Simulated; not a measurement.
Consider the germylene formation by 1,1-elimination: `N=C[SiH2][GeH2][F]` → `[GeH2]` + `N=C[SiH2]F`.

Calculated with an electronic-structure code (gas phase, PBE0-D4/def2-TZVP geometries, no zero-point term in ΔE). CBS: MP2 limit from def2 TZ/QZ plus the TZ coupled-cluster correction, frozen cores. Functionals use def2-TZVPP. HSE06 is defined as in plane-wave codes. For Ge outer-core shells are correlated without core-valence functions, which leaves a few kJ/mol of doubt a bond. Scalar relativity is left out up to krypton. Each species was taken in one conformer, which may not be the lowest.

```csv
level,ΔE (kJ/mol)
B97M-V,111.6
HSE06-D4,120.7
PBE,110.7
HSE06,113.0
BHLYP,83.6
CCSD/def2-SVP,104.4
HF/def2-TZVPP,64.2
MP2/def2-QZVPP,113.7
```

(1) What does CCSD(T)/CBS give? (Estimate.)

Largest T1 diagnostic among the species: 0.013.

Results:

(1) The program gave: +101.0 kJ/mol. The listed levels differ from it by 10.6, 19.7, 9.7, 12.0, -17.4, 3.4, -36.8, 12.7 kJ/mol.

At CCSD(T), def2-SVP lies +9.3 kJ/mol from the extrapolated value and def2-TZVPP +6.0 kJ/mol. From BLYP to BHLYP (50 % exact exchange), in def2-TZVPP and without D4, ΔE moves by +12.1 kJ/mol. The D4 term adds +14.3 kJ/mol with B3LYP and +8.0 kJ/mol with PBE0; it sums over pairs of atoms, weighted by their polarisabilities, and B3LYP, whose exchange is more repulsive, gets the larger term.

CCSD(T)/CBS has its own doubt, a few kJ/mol and more with outer-core shells, so smaller differences from it don't rank the levels.

B3LYP here is the variant with VWN-RPA as its local correlation; programs differ in this.

Wall-clock times of runs on species here (3 to 11 atoms): PBE0-D4/def2-TZVPP single point (3 runs), 0.55 to 3.1 s each; B97M-V/def2-TZVPP single point (3 runs), 1.7 to 11 s each; PBE0-D4/def2-TZVP relaxation (3 runs), 2.7 to 30 s each; PBE0-D4/def2-TZVP vibrational analysis (3 runs), 3 s to 1.9 min each. They ran on 2 to 4 threads of Arm Neoverse V1 or Intel Xeon 6975P-C (where recorded). Some hosts were shared, so the times are rough. The program was a development build.
